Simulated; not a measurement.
Program: an electronic-structure code. Geometries: PBE0-D4/def2-TZVP. ΔE: electronic, gas phase. CCSD(T)/CBS is the MP2 limit (def2-TZVPP, def2-QZVPP) plus CCSD(T) − MP2 in def2-TZVPP, frozen cores. DFT in def2-TZVPP. B3LYP here is the variant with VWN-RPA as its local correlation; programs differ in this. HSE06 is defined as in plane-wave codes. Each species was taken in one conformer, which may not be the lowest.

`F[SiH2]O[SiH2]Cl` + `BNC` → `BN(C)[SiH2]Cl` + `O[SiH2]F`  (ligand exchange at the Si–O bond)

`F[SiH2]O[SiH2]Cl`:

Z-matrix (Å, degrees):
```
Si
O 1 1.624
F 1 1.593 2 109.1
H 1 1.475 2 108.0 3 -117.1
H 1 1.477 2 110.4 3 118.1
Si 2 1.626 1 148.3 3 -64.1
Cl 6 2.050 2 109.9 1 -29.0
H 6 1.477 2 110.0 1 89.5
H 6 1.476 2 108.5 1 -147.0
```

`BNC`:

Cartesian coordinates in Å:
```
B -0.981 -0.975 0.265
N -0.301 0.008 -0.430
C 0.875 0.724 0.005
H -0.583 -1.299 1.349
H -1.946 -1.475 -0.237
H -0.632 0.283 -1.342
H 1.162 0.366 0.994
H 1.717 0.566 -0.676
H 0.689 1.801 0.071
```

`BN(C)[SiH2]Cl`:

Z-matrix (Å, degrees):
```
C
N 1 1.461
H 1 1.093 2 110.9
H 1 1.090 2 109.5 3 -119.9
H 1 1.094 2 111.0 3 120.1
Si 2 1.736 1 117.0 3 -63.6
B 2 1.399 1 122.0 3 116.2
Cl 6 2.058 2 109.9 1 63.6
H 6 1.473 2 109.7 1 -176.8
H 6 1.481 2 109.5 1 -52.3
H 7 1.198 2 119.3 1 1.4
H 7 1.197 2 119.1 1 -178.9
```

`O[SiH2]F`:

```xyz
6

O    -1.076    0.679   -0.028
Si    0.387   -0.032    0.063
F     0.815   -0.643   -1.348
H    -1.856    0.130   -0.115
H     1.345    1.033    0.414
H     0.385   -1.168    1.015
```

```csv
level,ΔE (kJ/mol),difference from CCSD(T)/CBS
BLYP-D4,70.9,2.3
B3LYP-D4,73.7,5.1
r2SCANh-D4,71.8,3.2
HSE06-D4,67.4,-1.2
revPBE,69.9,1.3
RPA@PBE/def2-TZVPP,67.8,-0.8
CCSD/def2-SVP,72.2,3.6
CCSD(T)/def2-SVP,69.7,1.1
CCSD/def2-TZVPP,71.3,2.7
CCSD(T)/def2-TZVPP,68.0,-0.6
CCSD(T)/CBS,68.6,0
```

Largest T1 diagnostic among the species: 0.012.

The D4 term adds −4.6 kJ/mol with B3LYP and −2.4 kJ/mol with PBE0; it sums over pairs of atoms, weighted by their polarisabilities, and B3LYP, whose exchange is more repulsive, gets the larger term. In def2-TZVPP, CCSD(T) changes the Hartree–Fock value by −20.1 kJ/mol (the triples alone add −3.3 kJ/mol) and MP2 changes it by −22.9 kJ/mol. Leaving LDA and LC-ωPBE aside and taking each functional with its dispersion term where it has one, the values, not all of them listed here, spread over 17.2 kJ/mol, from revPBE-D4 to BHLYP-D4. LDA lies −4.7 kJ/mol from PBE without D4.

CCSD(T)/CBS has its own doubt, a few kJ/mol and more with outer-core shells, so smaller differences from it don't rank the levels.

Wall-clock times of runs on species here (6 to 12 atoms): HSE06-D4/def2-TZVPP single point, 1.7 s on 2 threads; PBE-D4/def2-TZVPP single point (4 runs), 0.9 to 3.9 s each on 2 to 4 threads; BHLYP-D4/def2-TZVPP single point (4 runs), 0.85 to 5.5 s each on 2 to 4 threads; B3LYP-D4/def2-TZVPP single point (4 runs), 1.1 to 8 s each on 2 to 4 threads; MP2/def2-QZVPP single point (4 runs), 4.6 to 28 s each on 2 to 4 threads; PBE0-D4/def2-TZVP vibrational analysis (4 runs), 28 s to 3.2 min each on 2 to 4 threads. They ran on various Arm Neoverse and Intel Xeon processors (where recorded). Some hosts were shared, so the times are rough. The program was a development build.
